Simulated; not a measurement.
Kinetic energies: the exact non-interacting value of the Kohn-Sham orbitals and orbital-free approximations, as 100 (|E| - |E exact|)/|E exact|, negative where the magnitude is too small. Species: Be3+ 1s1; Fr [Rn] 7s1; Ir4+ [Xe] 4f14 5d5; N3+ [He] 2s2. Method: non-relativistic Kohn-Sham, exchange-only LDA, spin-polarised, spherical densities, point nucleus; computed with a radial shooting solver on a logarithmic mesh with Libxc functionals. Every spin shell is full or empty, so the densities are truly spherical. Functionals are evaluated on that one density, not self-consistently.

functional          Be3+       Fr     Ir4+      N3+
exact (hartree)  7.82365  22461.2  16790.4  50.4283
Thomas-Fermi       -8.41    -4.48    -4.70   -10.61
von Weizsacker     0.00   -65.61   -64.13   -10.14
TF + vW           +91.59   +29.91   +31.17   +79.24
TF + vW/9          +2.70    -0.66    -0.71    -0.63
TF + vW/5         +11.59    +2.40    +2.48    +7.36
APBEK              +2.04    +0.06    +0.02    -0.57
revAPBEK           +2.94    +0.19    +0.16    +0.21
Perdew 92          +2.72    -0.65    -0.71    -0.61
Thakkar            +2.40    -0.79    -0.79    -0.40
Pearson            -2.37    -0.80    -0.87    -4.72
LKT               +62.52   +15.41   +16.12   +51.04
PG1               +55.18   +12.00   +12.57   +43.79
DePristo-Kress     +2.86    -0.19    -0.22    -1.94
Ernzerhof          +6.60    -0.46    -0.50    +1.33

Time and hardware: 4 timed runs behind this needed 0.05 to 0.32 s of wall time each, on one thread (processor not recorded).
